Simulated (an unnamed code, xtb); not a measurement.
One start relaxed at several levels (xtb for GFN2-xTB, else the unnamed code in def2-TZVP; the unnamed code runs restricted): GeC(CH3)2, start arrangement: two intended bridges, planar ring.

```xyz
10

Ge    -0.4543    -0.9629    -1.0136
C      0.4543     0.9629     1.0136
C     -0.0804     1.1205    -1.0285
H      0.2179     2.0613    -0.5658
H      0.5866     0.8984    -1.8615
H     -1.1033     1.2050    -1.3954
C      0.0804    -1.1205     1.0285
H     -0.2179    -2.0613     0.5658
H      1.1033    -1.2050     1.3954
H     -0.5866    -0.8984     1.8615
```
Charge 0, spin multiplicity 1.

The start has about Cs symmetry, which a relaxation tends to keep; saddle points are then followed down their imaginary modes, and whether a run stops on one can hang on numerical noise. Bonds are judged by distance (1.2 times the sum of covalent radii, 1.32 for bridging hydrogen, 1.5 where pieces are held stiffly; atoms across a flat four-ring of two O, N, S or halogen bridges, and doubly bridged s-block atoms, are not joined).

```json
[
 {"level": "GFN2-xTB", "first stationary point": "minimum", "lowering from it (kcal/mol)": "0.0", "final structure": "three-dimensional, 9 bonds (1 C with 3 neighbours, 2 C with 4 neighbours, 1 Ge with 1 neighbour) C[C](C)=[Ge]", "point group": "C2v", "C–C bonds (Å)": "1.508", "C–Ge bonds (Å)": "1.827", "C–H bonds (Å)": "1.091 to 1.092", "lowest mode (cm⁻¹)": "132", "rough cost (core-s, shared machine)": "-"},
 {"level": "B3LYP (VWN5)-D3(BJ)", "first stationary point": "first-order saddle, 225i cm⁻¹", "lowering from it (kcal/mol)": "3.0", "final structure": "three-dimensional, 9 bonds (1 C with 3 neighbours, 2 C with 4 neighbours, 1 Ge with 1 neighbour) C[C](C)=[Ge]", "point group": "C2v", "C–C bonds (Å)": "1.504", "C–Ge bonds (Å)": "1.819", "C–H bonds (Å)": "1.094 to 1.097", "lowest mode (cm⁻¹)": "111", "rough cost (core-s, shared machine)": "500"}
]
```

The multiplicity was held at 1; other spin states were not compared, and one may lie lower.
